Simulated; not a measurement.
Total energies of CH5BFN.

```xyz
9

B    -0.047   -1.155   -0.267
C    -0.207    0.383   -0.244
N     0.288    1.213    0.634
F    -0.899    1.025   -1.161
H     0.439   -1.413   -1.353
H     0.633   -1.496    0.676
H    -1.182   -1.594   -0.247
H     0.136    2.210    0.580
H     0.838    0.827    1.383
```

Charge 0, multiplicity 1. The bonds changed during the relaxation, so this is another structure than the one it started from. The structure was optimised at the PBE0-D4/def2-TZVP level. It is one conformer, not always the lowest. Basis def2-TZVPP, the Gaussian-basis code of the program.

RPA on PBE orbitals: Hartree–Fock energy of these orbitals -219.35515 Eh, correlation -1.20333 Eh (frozen core).

```csv
functional,energy without D4 (Eh),D4 term (kJ/mol)
LDA (SPW92),-218.87684,–
PBE,-220.36709,-11.7
revPBE,-220.55575,-42.8
r2SCAN,-220.51055,-2.9
B97M-V,-220.58896,–
PBE0,-220.37849,-9.7
r2SCANh,-220.49860,-3.0
r2SCAN0,-220.48177,-3.3
HSE06 (plane-wave form),-220.36737,-8.9
BHLYP,-220.51190,-12.7
LC-ωPBE,-220.48846,–
ωB97X-V,-220.55179,–
B2PLYP,-220.45874,–
PBE-QIDH,-220.34360,–
```

(1) Give the same for BLYP, B3LYP, CAM-B3LYP, ωB97M-V. (An estimate is asked.)

B3LYP takes the VWN-RPA correlation (the form of Gaussian; ORCA's B3LYP/G). HSE06 is the plane-wave form, built on full-range PBE exchange. The double hybrids freeze the cores in their second-order part.

Answers

(1) The program gave:
| functional | energy without D4 (Eh) | D4 term (kJ/mol) |
| --- | --- | --- |
| BLYP | -220.56455 | -26.8 |
| B3LYP | -220.63450 | -18.8 |
| CAM-B3LYP | -220.53654 | -9.6 |
| ωB97M-V | -220.53758 | – |

LC-ωPBE has ω = 0.4 bohr⁻¹.

Wall times of runs on this molecule (9 atoms): LC-wPBE/def2-TZVPP single point, 2.5 s; PBE0-D4/def2-TZVPP single point, 2.6 s; B97M-V/def2-TZVPP single point, 7.5 s; wB97M-V/def2-TZVPP single point, 10 s; PBE0-D4/def2-TZVP relaxation, 17 s; PBE0-D4/def2-TZVP vibrational analysis, 1.7 min. They ran on 2 threads of Arm Neoverse V1. The hosts were shared, so the times are rough. The program was a development build.
